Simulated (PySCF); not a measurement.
A series of related molecules.

All values: PBE0/pcSseg-1 (PySCF) at GFN2-xTB geometries, gas phase, one conformer each.

(1) Rank by the lowest IAO charge on any atom, highest value first.
A. `OCC/C([SiH3])=C/F`
B. `C[SiH2]/C(=C\F)CCO`
C. `C/C(=C\F)CCO`

(2) Rank by dipole moment, highest first.
A. `[CH3:1][SiH2:2]/[C:3](=[CH:4]\[F:5])[CH2:6][CH2:7][OH:8]` with C1–Si2–C3–C4 37°, Si2–C3–C6–C7 -64°, C3–C6–C7–O8 64°, C6–C7–O8–H -168°
B. `[OH:1][CH2:2][CH2:3]/[C:4]([SiH3:5])=[CH:6]/[F:7]` with H–O1–C2–C3 -65°, O1–C2–C3–C4 -59°, C2–C3–C4–Si5 60°
C. `[CH3:1]/[C:2](=[CH:3]\[F:4])[CH2:5][CH2:6][OH:7]` with C1–C2–C5–C6 -86°, C2–C5–C6–O7 -66°, C5–C6–O7–H 57°
D. `[CH3:1]/[C:2](=[CH:3]/[F:4])[CH2:5][CH2:6][CH2:7][OH:8]` with C1–C2–C5–C6 72°, C2–C5–C6–C7 62°, C5–C6–C7–O8 178°, C6–C7–O8–H -178°

(3) Rank by HOMO energy, highest first.
A. `OCC/C=C\F`
B. `C/C(=C/F)[SiH2]CCO`
C. `OCC/C(CC)=C/F`

## Answers

(1) A (-0.530 e), C (-0.549 e), B (-0.723 e).

(2) B (3.25 D), A (3.01 D), C (1.76 D), D (1.31 D).

(3) B (-6.99 eV), C (-7.15 eV), A (-7.33 eV).

All values together:

```tsv
SMILES	change	formula	μ (D)	HOMO (eV)	LUMO (eV)	lowest IAO charge (e)	highest IAO charge (e)	lowest Hirshfeld charge (e)	highest Hirshfeld charge (e)
C/C(=C\F)CCO	parent	C5H9FO	1.76	-7.18	0.31	-0.549 (O)	+0.342 (H)	-0.235 (O)	+0.141 (H)
OCC/C=C\F	terminal C group replaced by H	C4H7FO	1.23	-7.33	0.40	-0.547 (O)	+0.346 (H)	-0.233 (O)	+0.165 (H)
C/C(=C/F)CCCO	CH2 inserted into a C-O bond	C6H11FO	1.31	-6.95	0.61	-0.556 (O)	+0.349 (H)	-0.237 (O)	+0.166 (H)
C/C(=C/F)[SiH2]CCO	SiH2 inserted into a C-C bond	C5H11FOSi	3.01	-6.99	0.35	-0.548 (C)	+0.762 (Si)	-0.198 (O)	+0.310 (Si)
OCC/C([SiH3])=C/F	C replaced by Si	C4H9FOSi	3.25	-7.26	-0.06	-0.530 (O)	+0.603 (Si)	-0.190 (O)	+0.280 (Si)
C[SiH2]/C(=C\F)CCO	SiH2 inserted into a C-C bond	C5H11FOSi	3.01	-7.13	0.10	-0.723 (C)	+0.771 (Si)	-0.225 (C)	+0.316 (Si)
CC/C(=C\F)CCO	H on C replaced by CH3	C6H11FO	1.80	-7.15	0.28	-0.550 (O)	+0.342 (H)	-0.235 (O)	+0.141 (H)
```

Conformers: `[CH3:1]/[C:2](=[CH:3]\[F:4])[CH2:5][CH2:6][OH:7]` with C1–C2–C5–C6 -86°, C2–C5–C6–O7 -66°, C5–C6–O7–H 57°; `[OH:1][CH2:2][CH2:3]/[CH:4]=[CH:5]\[F:6]` with H–O1–C2–C3 -60°, O1–C2–C3–C4 -178°, C2–C3–C4–C5 -116°; `[CH3:1]/[C:2](=[CH:3]/[F:4])[CH2:5][CH2:6][CH2:7][OH:8]` with C1–C2–C5–C6 72°, C2–C5–C6–C7 62°, C5–C6–C7–O8 178°, C6–C7–O8–H -178°; `[CH3:1]/[C:2](=[CH:3]/[F:4])[SiH2:5][CH2:6][CH2:7][OH:8]` with C1–C2–Si5–C6 16°, C2–Si5–C6–C7 -165°, Si5–C6–C7–O8 -38°, C6–C7–O8–H 173°; `[OH:1][CH2:2][CH2:3]/[C:4]([SiH3:5])=[CH:6]/[F:7]` with H–O1–C2–C3 -65°, O1–C2–C3–C4 -59°, C2–C3–C4–Si5 60°; `[CH3:1][SiH2:2]/[C:3](=[CH:4]\[F:5])[CH2:6][CH2:7][OH:8]` with C1–Si2–C3–C4 37°, Si2–C3–C6–C7 -64°, C3–C6–C7–O8 64°, C6–C7–O8–H -168°; `[CH3:1][CH2:2]/[C:3](=[CH:4]\[F:5])[CH2:6][CH2:7][OH:8]` with C1–C2–C3–C4 99°, C2–C3–C6–C7 -87°, C3–C6–C7–O8 -67°, C6–C7–O8–H 57°.

Question: Give the shifts from the parent, `C/C(=C\F)CCO`.

Answer: 
| SMILES | change in μ (D) | change in HOMO (eV) | change in LUMO (eV) |
| --- | --- | --- | --- |
| OCC/C=C\F | -0.53 | -0.15 | +0.09 |
| C/C(=C/F)CCCO | -0.45 | +0.23 | +0.30 |
| C/C(=C/F)[SiH2]CCO | +1.25 | +0.19 | +0.04 |
| OCC/C([SiH3])=C/F | +1.49 | -0.08 | -0.37 |
| C[SiH2]/C(=C\F)CCO | +1.25 | +0.05 | -0.21 |
| CC/C(=C\F)CCO | +0.04 | +0.03 | -0.03 |

Cost: 7 timed runs behind this (PBE0/pcSseg-1 NMR shielding; inputs of 13 to 19 atoms) needed 22 to 67 s of wall time each (median 43 s), on one thread of Arm Neoverse N1 or Arm Neoverse V1. The hosts were shared, so the times are rough.
